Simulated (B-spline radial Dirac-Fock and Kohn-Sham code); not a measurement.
Auger parameter of astatine: the M5 level and its strongest M5-NN line

Model: relaxed Dirac-Fock hole states (ΔSCF) with Breit and QED corrections and a finite nucleus. Program: a radial finite-basis atomic code. The modified Auger parameter α′ is the binding energy plus the kinetic energy of the Auger electron; it does not depend on the energy zero. For free ions it tends to fall with charge, since less charge screens the final holes.

| species | configuration | binding 3d5/2 (eV) | Auger line | kinetic (eV) | α′ (eV) |
| --- | --- | --- | --- | --- | --- |
| At⁻ | [Xe] 4f14 5d10 6s2 6p6 | 2781.1 | N5N5 J=4 | 1747.8 | 4528.9 |
| At | [Xe] 4f14 5d10 6s2 6p5 | 2789.7 | N5N5 J=4 | 1737.6 | 4527.3 |
| At⁺ | [Xe] 4f14 5d10 6s2 6p4 | 2799.5 | N5N5 J=4 | 1726.5 | 4526.1 |
| At²⁺ | [Xe] 4f14 5d10 6s2 6p3 | 2810.4 | N5N5 J=4 | 1714.6 | 4525.0 |
| At³⁺ | [Xe] 4f14 5d10 6s2 6p2 | 2822.2 | N5N5 J=4 | 1701.9 | 4524.1 |
| At⁴⁺ | [Xe] 4f14 5d10 6s2 6p1 | 2834.8 | N5N5 J=4 | 1688.5 | 4523.3 |
| At⁵⁺ | [Xe] 4f14 5d10 6s2 | 2848.2 | N5N5 J=4 | 1674.4 | 4522.6 |
| At⁵⁺ (Watson 3 Å) | [Xe] 4f14 5d10 6s2 | 2824.2 | N5N5 J=4 | 1698.4 | 4522.6 |
| At⁶⁺ | [Xe] 4f14 5d10 6s1 | 2863.8 | N5N5 J=4 | 1658.3 | 4522.0 |
| At⁷⁺ | [Xe] 4f14 5d10 | 2880.0 | N5N5 J=4 | 1641.5 | 4521.6 |
| At⁷⁺ (Watson 3 Å) | [Xe] 4f14 5d10 | 2846.4 | N5N5 J=4 | 1675.1 | 4521.6 |

Values without a named source are computed, but for edge energies of neutral atoms, which are taken from tables.

Cost: 3 of the runs behind this took 58 to 90 s of wall time each, on one thread of Arm Neoverse V1 or Intel Xeon Platinum 8259CL (Skylake/Cascade Lake). The hosts were shared with other jobs, which can slow a run.
